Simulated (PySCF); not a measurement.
Question: What does the PBE0-D3(BJ)/def2-SVP structure of `c1cc(C=S)ccc1` look like in three dimensions?

Answer: 
Z-matrix in Å and degrees, rows numbered from 1:
```
S 
C   1  1.6250
C   2  1.4592  1  127.47
C   3  1.4052  2  119.08  1  -179.59
C   4  1.3912  3  120.59  2   179.94
C   5  1.3944  4  119.79  3     0.03
C   6  1.3987  5  120.17  4    -0.01
C   7  1.3871  6  120.07  5    -0.02
H   2  1.1028  1  119.00  3  -179.89
H   4  1.0936  3  119.22  2    -0.03
H   5  1.0923  4  120.06  3  -179.97
H   6  1.0928  5  119.92  4   179.98
H   7  1.0925  6  119.96  5   179.99
H   8  1.0930  3  118.02  2     0.03
```

The 6-membered ring C3–C4–C5–C6–C7–C8 has internal angles of 119.0° to 120.6° (sum 720°, against 720° for a flat polygon); it is planar, 0.00 Å rms from its mean plane, widest ring torsion 0°. The 8 heavy atoms lie in one plane (0.002 Å rms). The 7 C–C bonds span 1.387 Å (C7–C8, aromatic) to 1.459 Å (C2–C3, drawn single), a spread of 0.072 Å. Of the pairs four or more bonds apart, S1···H14 is among the closest relative to their van der Waals radii: 2.78 Å, 93 % of the sum of Bondi's values.

Level of theory: PBE0-D3(BJ)/def2-SVP geometry optimisation, gas phase (PySCF 2.14.0).

Point group: Cs (every atom within 0.08 Å of its image). PBE0-D3(BJ)/def2-SVP frequencies: not computed here. The numbers are those of one conformer (S1–C2–C3–C4 180°).

Run time: the PBE0-D3(BJ)/def2-SVP geometry optimisation behind this (14 atoms in its input) needed 42 s of wall time on one thread of Intel Xeon Platinum 8488C, with a peak memory of 0.7 GiB. The host was shared, so the time is rough.
